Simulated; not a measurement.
Gas-phase electronic energies from the program, PBE0-D4/def2-TZVP geometries. CCSD(T)/CBS is the MP2 limit (def2-TZVPP, def2-QZVPP) plus CCSD(T) − MP2 in def2-TZVPP, frozen cores. This one scheme is used for every species. Functionals use def2-TZVPP. Scalar relativity is left out up to krypton. One conformer a species, not always the lowest.

Reaction (ligand exchange at a Zn–O bond): `[OH][Zn][N]([SiH3])[SiH3]` + H–F → `[F][Zn][N]([SiH3])[SiH3]` + H₂O

CCSD(T)/CBS gives -7.4 kcal/mol.

Task: Another level gave -7.6 kcal/mol. Which?
A. BHLYP/def2-TZVPP
B. r2SCANh-D4/def2-TZVPP
C. LDA (SPW92)/def2-TZVPP
D. SCS-MP2/def2-TZVPP

Result: B. r2SCANh-D4 -7.6, SCS-MP2/def2-TZVPP -6.6, BHLYP -9.0, LDA (SPW92) -5.5 kcal/mol.

Largest T1 diagnostic among the species: 0.016.

At CCSD(T), def2-SVP lies −2.3 kcal/mol from the extrapolated value and def2-TZVPP +0.9 kcal/mol. In def2-TZVPP, CCSD(T) changes the Hartree–Fock value by +4.2 kcal/mol (the triples alone add +0.6 kcal/mol) and MP2 by +5.2 kcal/mol. Leaving LDA and LC-ωPBE aside and taking each functional with its dispersion term where it has one, the values, not all of them listed here, spread over 1.6 kcal/mol, from BHLYP-D4 to PBE-D4. LDA lies +1.9 kcal/mol from PBE without D4.

CCSD(T)/CBS has its own doubt, a few kJ/mol, so smaller differences from it don't rank the levels.

Wall times of runs on species here (2 to 12 atoms): CCSD(T)/def2-SVP single point (2 runs), 0.15 s each on 2 threads; PBE0-D4/def2-TZVP vibrational analysis (4 runs), 0.8 s to 2.6 min each on 2 to 4 threads. They ran on AMD EPYC 9R45 or Intel Xeon 6975P-C (where recorded). Some hosts were shared, and the program was a development build.
